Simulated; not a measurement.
A set of 12 reactions (group exchange), with CCSD(T)/CBS values in kJ/mol:

```json
{"reaction": "`BC#CBO` + CH₄ → `CBO` + `BC#C`", "ΔE": "52.4"}
{"reaction": "`C[CH](C)[Ga]([SH])[SH]` + `CCC` → `[SH][GaH][SH]` + `CCCC(C)C`", "ΔE": "25.4"}
{"reaction": "`CCCF` + `CCCCSC` → `CCCCSCCCC` + H–F", "ΔE": "-45.4"}
{"reaction": "`B[Si](F)(F)F` + `CI` → `BCI` + `F[SiH](F)F`", "ΔE": "-61.6"}
{"reaction": "`C[S][GeH2][SiH3]` + `ClBCl` → `[SiH3][GeH2][B](Cl)Cl` + CH₃SH", "ΔE": "44.5"}
{"reaction": "`C[Si@@H](O)O[Si@H](O)Cl` + `C1=CN1` → `O[SiH](Cl)C1=CN1` + `C[SiH](O)O`", "ΔE": "101.7"}
{"reaction": "`B[Se]CF` + `C=C` → `B[Se]C=C` + `CF`", "ΔE": "-11.0"}
{"reaction": "`N/C=C/[SiH3]` + `CB(F)CCl` → `CB([SiH3])CCl` + `N/C=C\\F`", "ΔE": "255.8"}
{"reaction": "`CCS[SiH2]C` + `C=C[SiH3]` → `C[SiH2]/C=C/[SiH3]` + `CCS`", "ΔE": "58.9"}
{"reaction": "`C=CBI` + `N=C[SeH]` → `C=CB[SeH]` + `N=CI`", "ΔE": "-0.9"}
{"reaction": "`[AlH2][SiH2][SiH2]Cl` + `C[SiH2]C` → `C[SiH](C)[SiH2]Cl` + `[AlH2][SiH3]`", "ΔE": "32.8"}
{"reaction": "`OCCCS` + `CCC` → `CCCCCS` + CH₃OH", "ΔE": "9.7"}
```

Computed with an electronic-structure code on PBE0-D4/def2-TZVP structures; ΔE is electronic, products minus reactants. CBS: MP2 limit from def2 TZ/QZ plus the TZ coupled-cluster correction, frozen cores. This one scheme is used for every species. Double bonds are as drawn, so ΔE can hold a change between cis and trans. DFT in def2-TZVPP. B3LYP here is the variant with VWN-RPA as its local correlation; programs differ in this. Elements past krypton have def2 core potentials. For Ga, Ge, I, Se outer-core shells are correlated without core-valence functions, which leaves a few kJ/mol of doubt a bond. Scalar relativity is left out up to krypton. One conformer a species, not always the lowest. Close contacts that the SMILES don't draw, and that count in the energies: I···B 2.50 Å in `BCI`; Cl···B 2.32 Å in `CB([SiH3])CCl`; Cl···Al 2.53 Å in `[AlH2][SiH2][SiH2]Cl`.

Task: Give the mean, mean absolute and largest difference (level minus CCSD(T)/CBS, kJ/mol) for: PBE-D4, B3LYP-D4, ωB97M-V, B2PLYP, PBE, PBE0, B3LYP, HF/def2-TZVPP, MP2/def2-TZVPP, SCS-MP2/def2-TZVPP, HF/def2-QZVPP, MP2/def2-QZVPP, SCS-MP2/def2-QZVPP, CCSD/CBS(def2). (An estimate is asked.)

Result: Computed: 
| level | mean | mean absolute | largest |
| --- | --- | --- | --- |
| PBE-D4 | -0.8 | 6.0 | -21.0 |
| B3LYP-D4 | 2.8 | 4.4 | 19.0 |
| ωB97M-V | 2.3 | 3.7 | 14.2 |
| B2PLYP | 3.0 | 5.0 | 19.8 |
| PBE | 0.2 | 7.6 | 24.4 |
| PBE0 | 1.3 | 5.1 | 19.4 |
| B3LYP | 4.2 | 7.6 | 33.5 |
| HF/def2-TZVPP | 8.9 | 14.7 | 38.1 |
| MP2/def2-TZVPP | -0.4 | 4.4 | 12.0 |
| SCS-MP2/def2-TZVPP | 0.9 | 3.1 | 10.0 |
| HF/def2-QZVPP | 8.8 | 14.8 | 37.6 |
| MP2/def2-QZVPP | -0.4 | 4.8 | 11.7 |
| SCS-MP2/def2-QZVPP | 0.9 | 2.6 | 10.3 |
| CCSD/CBS(def2) | 1.1 | 2.3 | 5.9 |

The largest T1 diagnostic in the set is 0.016, for `BC#CBO` (customary mark 0.02).

CCSD(T)/CBS is a level of theory with its own doubt, and the functionals carry their triple-zeta basis error, so these figures describe this set and don't rank the functionals.

Wall times of runs on species here (2 to 27 atoms): PBE0-D4/def2-TZVPP single point (47 runs), 0.15 to 12 s each on 2 to 5 threads, plus one NVIDIA H100 GPU for 9 of the runs; B3LYP-D4/def2-TZVPP single point (47 runs), 0.25 to 19 s each on 2 to 5 threads, plus one NVIDIA H100 GPU for 9 of the runs; CCSD(T)/def2-QZVPP single point (10 runs), 0.75 to 87 s each on 2 to 4 threads, plus one NVIDIA H100 GPU for 4 of the runs; wB97M-V/def2-TZVPP single point (47 runs), 0.55 to 25 s each on 2 to 5 threads, plus one NVIDIA H100 GPU for 9 of the runs; PBE0-D4/def2-TZVP relaxation (47 runs), 0.76 s to 2.8 min each on 2 to 5 threads, plus one NVIDIA H100 GPU for 9 of the runs; PBE0-D4/def2-TZVP vibrational analysis (33 runs), 1.2 s to 3.6 min each on 2 to 4 threads, plus one NVIDIA H100 GPU for one of the runs. They ran on various AMD EPYC, Arm Neoverse and Intel Xeon processors (where recorded). Some hosts and some GPUs were shared, and the program was a development build.
